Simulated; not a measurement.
Reactions of C₃H₇BO, SMILES `BC=CCO`.

Gas-phase electronic energies from the program, PBE0-D4/def2-TZVP geometries. CCSD(T)/CBS adds triple-zeta CCSD(T) − MP2 to the extrapolated MP2 energy (def2 sets, frozen cores). This one scheme is used for every species. Double bonds are as drawn, so ΔE can hold a change between cis and trans. DFT in def2-TZVPP. B3LYP here is the variant with VWN-RPA as its local correlation; programs differ in this. For Br outer-core shells are correlated without core-valence functions, which leaves a few kJ/mol of doubt a bond. Scalar relativity is left out up to krypton. Each species was taken in one conformer, which may not be the lowest.

```csv
reaction,ωB97M-V (eV),B3LYP-D4 (eV),CCSD(T)/CBS(def2) (eV)
`B/C=C/CO` + H₂ → `C=CCO` + BH₃,0.15,0.17,0.14
`B/C=C/CO` + `C[SiH](O)Br` → `BO[SiH](C)Br` + `C=CCO`,-1.13,-1.15,-1.14
`B/C=C/CO` + HBr → `OC/C=C/Br` + BH₃,0.91,0.89,0.88
`B/C=C/CO` + `CC(C)N` → `BNC(C)C` + `C=CCO`,-1.35,-1.35,-1.34
`B/C=C/CO` + `NC=C=O` → `O=C=CNCO` + `BC=C`,0.32,0.32,0.31
`B/C=C/CO` + `CO[SiH2]N` → `BN[SiH2]OC` + `C=CCO`,-1.10,-1.09,-1.11
`B/C=C/CO` + H₂ → `BC=C` + CH₃OH,-0.37,-0.38,-0.38
`B/C=C/CO` + `OBF` → `BOBF` + `C=CCO`,-0.89,-0.88,-0.91
`B/C=C/CO` + H₂ → `B/C=C/C` + H₂O,-1.15,-1.14,-1.20
```

Largest T1 diagnostic: 0.015, for `NC=C=O`.

Wall-clock times of runs on species here (2 to 15 atoms): PBE0-D4/def2-TZVPP single point (20 runs), 0.05 to 5.5 s each; PBE0-D4/def2-TZVP vibrational analysis (16 runs), 0.15 s to 2.9 min each. They ran on 2 to 4 threads of various AMD EPYC, Arm Neoverse and Intel Xeon processors (where recorded). Some hosts were shared, and the program was a development build.
